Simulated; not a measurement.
Geometry optimisation, DFT PBE-D3(BJ), scalar-relativistic, plane waves, PAW.

input.yaml

```yaml
crystal:
  lattice:
    - [7.398, 0.0, 0.0]
    - [-3.699, 6.406856, 0.0]
    - [0.0, 0.0, 13.0]
  atoms:
    - { symbol: C, position: [0.0, 0.0, 0.07692308] }
    - { symbol: C, position: [0.22222222, 0.11111111, 0.07692308] }
    - { symbol: C, position: [0.0, 0.33333333, 0.07692308] }
    - { symbol: C, position: [0.22222222, 0.44444444, 0.07692308] }
    - { symbol: C, position: [0.0, 0.66666666, 0.07692308] }
    - { symbol: C, position: [0.22222222, 0.77777777, 0.07692308] }
    - { symbol: C, position: [0.33333333, 0.0, 0.07692308] }
    - { symbol: C, position: [0.55555556, 0.11111111, 0.07692308] }
    - { symbol: C, position: [0.33333333, 0.33333333, 0.07692308] }
    - { symbol: C, position: [0.55555555, 0.44444444, 0.07692308] }
    - { symbol: C, position: [0.33333333, 0.66666666, 0.07692308] }
    - { symbol: C, position: [0.55555555, 0.77777777, 0.07692308] }
    - { symbol: C, position: [0.66666667, 0.0, 0.07692308] }
    - { symbol: C, position: [0.88888889, 0.11111111, 0.07692308] }
    - { symbol: C, position: [0.66666667, 0.33333333, 0.07692308] }
    - { symbol: C, position: [0.88888889, 0.44444444, 0.07692308] }
    - { symbol: C, position: [0.66666666, 0.66666666, 0.07692308] }
    - { symbol: C, position: [0.88888889, 0.77777777, 0.07692308] }
    - { symbol: C, position: [0.51851852, 0.48148148, 0.19153846], spin: 1.0 }
magnetization:
  spin_polarized: true
basis:
  ecutwfc: 420.0
kpoints:
  mp_grid: { grid: [2, 2, 1] }
hamiltonian:
  xc: pbe
  dispersion: d3bj
scf:
  occupations: { method: fermi_dirac, width: 0.05 }
  lower_state_search: "off"
relax:
  f_tol: 0.03
  max_steps: 60
  adjacent_minimum: "off"
output:
  write_density: true
  write_potential: true
  elf: true
  volumetric_format: npy
```

Run as:

```bash
$ dft run input.yaml --threads 2 --pin off --max-ram 5120MiB --backend cpu --events-out ev --progress --plain --runs-dir out
```

Question: Where does it end, and by what steps?

Answer: It converged. Limits of this set-up: coarse k mesh, slab without dipole correction. After 7 steps the energy has fallen by 0.241 eV; C15 moved furthest, 0.17 Å.

| step | energy less start (eV) | largest force component (eV/Å) | accepted |
| --- | --- | --- | --- |
| 0 | 0.0000 | 1.541 | yes |
| 1 | -0.1536 | 0.576 | yes |
| 2 | -0.1917 | 0.493 | yes |
| 3 | -0.2051 | 0.845 | yes |
| 4 | -0.2381 | 0.189 | yes |
| 5 | -0.2405 | 0.053 | yes |
| 6 | -0.2405 | 0.064 | yes |
| 7 | -0.2409 | 0.018 | yes |

```xyz
19
Lattice="7.3980 0.0000 0.0000 -3.6990 6.4069 0.0000 0.0000 0.0000 13.0000" Properties=species:S:1:pos:R:3
C 0.002 -0.001 1.098
C 1.231 0.715 1.112
C -1.229 2.136 0.948
C -0.020 2.871 0.982
C -2.483 4.276 1.004
C -1.258 4.997 0.971
C 2.453 0.012 1.004
C 3.708 0.708 0.898
C 1.213 2.162 1.128
C 2.515 2.819 1.021
C -0.032 4.290 0.935
C 1.203 4.988 0.982
C 4.934 -0.004 0.948
C 6.167 0.711 1.004
C 3.747 2.108 0.840
C 4.940 2.842 0.898
C 2.433 4.276 1.128
C 3.695 4.984 1.112
C 2.127 3.043 2.474
```

Whether the end is a true minimum wasn't checked by a vibrational analysis.

The run took 98 s on 2 threads of Arm Neoverse V2 (shared host), peak memory 0.93 GiB.
